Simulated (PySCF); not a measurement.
Spin-rotation constants: `C#CC#C[C@H](C)C(F)(F)F`, C₇H₅F₃

Geometry:
| atom | x (Å) | y (Å) | z (Å) |
| --- | --- | --- | --- |
| C1 | 4.168 | 0.875 | -0.727 |
| C2 | 3.011 | 0.651 | -0.478 |
| C3 | 1.705 | 0.401 | -0.203 |
| C4 | 0.552 | 0.177 | 0.073 |
| C5 | -0.845 | -0.100 | 0.339 |
| C6 | -1.188 | -1.569 | 0.071 |
| C7 | -1.704 | 0.804 | -0.548 |
| F8 | -3.016 | 0.619 | -0.322 |
| F9 | -1.465 | 2.106 | -0.333 |
| F10 | -1.509 | 0.584 | -1.855 |
| H11 | 5.175 | 1.074 | -0.941 |
| H12 | -1.084 | 0.165 | 1.377 |
| H13 | -2.241 | -1.751 | 0.270 |
| H14 | -0.975 | -1.820 | -0.966 |
| H15 | -0.589 | -2.207 | 0.715 |

Method: GIAO KT3/pcSseg-1 magnetisability, rotational g tensor and spin-rotation constants, non-relativistic, gas phase in PySCF. Geometry: GFN2-xTB.

Q: Give the nuclear spin-rotation constants along the inertial axes (H = +C I·J) beside the isotropic shieldings.

A: Rotational constants 2.6973, 0.6786, 0.6089 GHz. A star marks the isotopologue with that one atom substituted, in its own axes.
| atom | isotope | Caa (kHz) | Cbb (kHz) | Ccc (kHz) | mean (kHz) | σ (ppm) |
| --- | --- | --- | --- | --- | --- | --- |
| F8 | 19F | 2.496 | 1.132 | 0.777 | 1.468 | 247.3 |
| F9 | 19F | 4.239 | 0.717 | 0.845 | 1.934 | 238.8 |
| F10 | 19F | 3.606 | 0.984 | 0.570 | 1.720 | 255.8 |
| H11 | 1H | -0.005 | -0.073 | -0.068 | -0.049 | 30.4 |
| H12 | 1H | -0.295 | -0.070 | 0.024 | -0.114 | 28.4 |
| H13 | 1H | 0.038 | -0.066 | -0.069 | -0.032 | 30.2 |
| H14 | 1H | -0.306 | -0.072 | 0.015 | -0.121 | 30.2 |
| H15 | 1H | -0.202 | -0.016 | -0.061 | -0.093 | 30.4 |
| C1 | 13C* | 0.115 | 0.194 | 0.181 | 0.163 | 123.2 |
| C2 | 13C* | 0.066 | 0.205 | 0.191 | 0.154 | 120.9 |
| C3 | 13C* | 0.179 | 0.199 | 0.185 | 0.188 | 117.1 |
| C4 | 13C* | 0.038 | 0.214 | 0.200 | 0.151 | 118.8 |
| C5 | 13C* | 0.453 | 0.118 | 0.109 | 0.227 | 147.3 |
| C6 | 13C* | 0.387 | 0.096 | 0.092 | 0.191 | 166.5 |
| C7 | 13C* | 0.859 | 0.212 | 0.191 | 0.421 | 52.0 |

For the geometry as given, no vibrational averaging.

Timing: the PySCF run behind this (15 atoms in its input) took 49 s of wall time on one thread of Arm Neoverse V1, with a peak memory of 0.71 GiB. The host was shared, so the time is rough.
